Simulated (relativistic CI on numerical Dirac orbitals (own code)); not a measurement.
# Radial parameters of Md22+

Calculated at this level of theory: Dirac-Coulomb-Breit CI, separate exchange-only KLI orbitals for each configuration, QED by a radiative potential, unscaled Slater integrals (own radial code, finite nucleus).

Slater integrals F^k, G^k are unscaled and averaged over j, outside the closed core [Kr] 4d10 4f14 5s2; ζ comes from projecting the Hamiltonian with its Breit term on Σ l·s of the shell.

- 5p⁶5d¹⁰5f: ζ(5f) = 8377.1 cm⁻¹; <r>(5f) = 0.7586, <r^2>(5f) = 0.6527 (bohr units).
- 5p⁶5d¹⁰6p: ζ(6p) = 205000 cm⁻¹; <r>(6p) = 1.091, <r^2>(6p) = 1.324 (bohr units).
- 5p⁶5d¹⁰6d: ζ(6d) = 21143 cm⁻¹; <r>(6d) = 1.228, <r^2>(6d) = 1.681 (bohr units).

Averages of the first 10 configurations, taken without configuration mixing, which lowers the lowest level and can move excited configurations by several eV; other configurations of the list can lie among them:

| Configuration | Parity | States | Average energy above the lowest level (eV) |
| --- | --- | --- | --- |
| 5p⁶5d¹⁰6s | even | 2 | 0.0 |
| 5p⁶5d¹⁰5f | odd | 14 | 13.3 |
| 5p⁶5d¹⁰6p | odd | 6 | 61.4 |
| 5p⁶5d¹⁰6d | even | 10 | 131.5 |
| 5p⁶5d⁹6s5f | odd | 280 | 161.2 |
| 5p⁶5d¹⁰6f | odd | 14 | 199.4 |
| 5p⁶5d⁹6s² | even | 10 | 150.3 |
| 5p⁶5d¹⁰6g | even | 18 | 261.9 |
| 5p⁶5d¹⁰5g | even | 18 | 161.4 |
| 5p⁶5d⁹6s5g | even | 360 | 310.1 |

Run time: the calculation behind this took 0.78 s of wall time on one thread of Intel Xeon 6975P-C (Granite Rapids). The host was shared with other jobs.
